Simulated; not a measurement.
Reactions of C₂H₇BO₂S, SMILES `BSC(O)OC`.

Gas-phase electronic energies from the program, PBE0-D4/def2-TZVP geometries. CCSD(T)/CBS is the MP2 limit (def2-TZVPP, def2-QZVPP) plus CCSD(T) − MP2 in def2-TZVPP, frozen cores. This one scheme is used for every species, atoms too. Functionals use def2-TZVPP. Open shells (•) are unrestricted, without spin–orbit coupling. Spin–orbit coupling would lower the free atoms: a little for B, C, O, S. Elements past krypton have def2 core potentials. Bonds to Sn are less sure, by a few kJ/mol each and by 10 to 20 or more in all where they break to atoms, as the def2 sets lack core-valence functions. Each species was taken in one conformer, which may not be the lowest.

```
                                                                        reaction  PBE-D4 (eV)  PBE0-D4 (eV)  B2PLYP (eV)
                                                `BSC(O)OC` + H₂ → `BSCO` + CH₃OH        -0.47         -0.54        -0.60
                                      `BSC(O)OC` → `[CH2]` (triplet) + `BSC(O)O`         4.17          4.07         4.02
                                     `BSC(O)OC` + `CNCF` → `BN(C)CF` + `COC(O)S`        -0.21         -0.27        -0.35
                                       `BSC(O)OC` + `FBF` → `CB(F)F` + `BSC(O)O`        -0.99         -1.01        -0.97
                                 `BSC(O)OC` + `N=C(N)F` → `BNC(=N)F` + `COC(O)S`         0.00         -0.05        -0.15
`BSC(O)OC` + `[OH][Sn]([OH])([Cl])[Cl]` → `C[O][Sn]([OH])([Cl])[Cl]` + `BSC(O)O`         0.16          0.17         0.16
                                 `BSC(O)OC` + `C=C=CC` → `BC(C)=C=C` + `COC(O)S`         0.85          0.81         0.76
                                             `BSC(O)OC` + NH₃ → `COC(N)O` + `BS`         0.02         -0.07        -0.12
                                                         `BSC(O)OC` → `COB(S)OC`        -3.05         -3.18        -3.31
                                       `BSC(O)OC` → B• + 2 C• + 7 H• + 2 O• + S•        51.67         50.49        49.67
```

Q: Give the CCSD(T)/CBS values in the same order. (Best estimate.)

A: The calculation gave: -0.57, 4.09, -0.36, -0.98, -0.15, 0.16, 0.77, -0.07, -3.27, 50.19 eV.

Largest T1 diagnostic: 0.015, for `BS`.

Wall times of runs on species here (2 to 13 atoms): PBE-D4/def2-TZVPP single point (21 runs), 0.1 to 8 s each on 2 to 4 threads, plus one NVIDIA H100 GPU for 3 of the runs; CCSD(T)/def2-QZVPP single point (6 runs), 0.15 to 87 s each on 2 threads; PBE0-D4/def2-TZVP relaxation (21 runs), 0.15 s to 1.8 min each on 2 to 4 threads, plus one NVIDIA H100 GPU for 3 of the runs; PBE0-D4/def2-TZVP vibrational analysis (13 runs), 0.15 s to 2.4 min each on 2 to 4 threads. They ran on various AMD EPYC, Arm Neoverse and Intel Xeon processors (where recorded). Some hosts and some GPUs were shared with other jobs. The program was a development build.
